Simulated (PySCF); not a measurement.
## Where the electron goes

Species: C₃H₇NOSi.
SMILES with atom numbers: `[OH:1][Si@H:2]1[CH:3]=[CH:4][CH2:5][NH:6]1` (hydrogens: H7 on O1; H8 on Si2; H9 on C3; H10 on C4; H11, H12 on C5; H13 on N6)

Computed, not measured: TDDFT CAM-B3LYP/def2-SVPD, vertical, gas phase, core orbitals frozen in the response (PySCF 2.14.0, density-fitted response routines). One conformer (not necessarily the lowest) at the GFN2-xTB geometry, without solvent, vibrations or thermal averaging.

Frontier orbitals with the atoms that hold most of them (Löwdin shares over 4%, at most four atoms; ? is withheld):

```csv
orbital,ε (eV),atoms
LUMO+2,1.64,"O1 19%, C5 11%, C4 11%, Si2 10%"
LUMO+1,1.28,"Si2 24%, C4 14%, C5 12%, C3 10%"
LUMO,0.84,"C4 22%, C3 19%, Si2 18%, O1 14%"
HOMO,?,?
HOMO-1,-9.04,?
HOMO-2,-9.82,"C3 28%, O1 21%, Si2 18%, C4 9%"
HOMO-3,-10.89,"O1 47%, Si2 12%, N6 12%, C5 8%"
```

**Question.** Give the leading atoms of the HOMO.

**Answer.** N6 (bonded to C, Si and H) 55%; C5 (bonded to C, N and 2 H) 13%; Si2 (bonded to C, N, O and H) 9%; H12 (bonded to C) 5%.

**Question.** Give the leading atoms of the HOMO-1.

**Answer.** C3 (bonded to C, Si and H) 37%; C4 (bonded to 2 C and H) 35%; C5 (bonded to C, N and 2 H) 7%; N6 (bonded to C, Si and H) 6%. By element: carbon 79%, nitrogen 6%.

**Question.** What is the HOMO energy, and the HOMO–LUMO gap?

**Answer.** ε(HOMO) = -8.33 eV; the gap is 9.17 eV (0.3370 hartree).

**Question.** The HOMO–LUMO gap is 9.17 eV. Where does the response calculation put the lowest singlet, and from which orbitals?

**Answer.** S1 is at 6.00 eV (f = 0.035), 3.17 eV below the gap, made of HOMO→LUMO (88%). Without the coupling terms of the response equations the lowest excitation would equal the gap.

**Question.** Give energy, strength and leading configuration of S1, S2, S3 and S4, and follow the Löwdin shares of the leading atoms from the occupied to the empty orbital.

**Answer.** 
- S1 (6.00 eV, f 0.035), HOMO→LUMO (88%): N6 55% → at most 14%, C5 13% → at most 14%, C4 at most 5% → 22%, C3 at most 5% → 19%
- S2 (6.38 eV, f 0.0045), HOMO→LUMO+1 (74%): N6 55% → at most 10%, C5 13% → 12%, Si2 9% → 24%, C4 at most 5% → 14%
- S3 (6.82 eV, f 0.011), HOMO-2→LUMO (76%): C3 28% → 19%, O1 21% → 14%, C4 9% → 22%
- S4 (7.04 eV, f 0.152), HOMO-1→LUMO (74%): C3 37% → 19%, C4 35% → 22%

Löwdin shares depend on the basis, the more so with diffuse functions.

Time: 38 s of wall time (grids of density and orbitals included); peak memory 0.77 GiB. Hardware: an Arm Neoverse V1 with one thread (shared host).
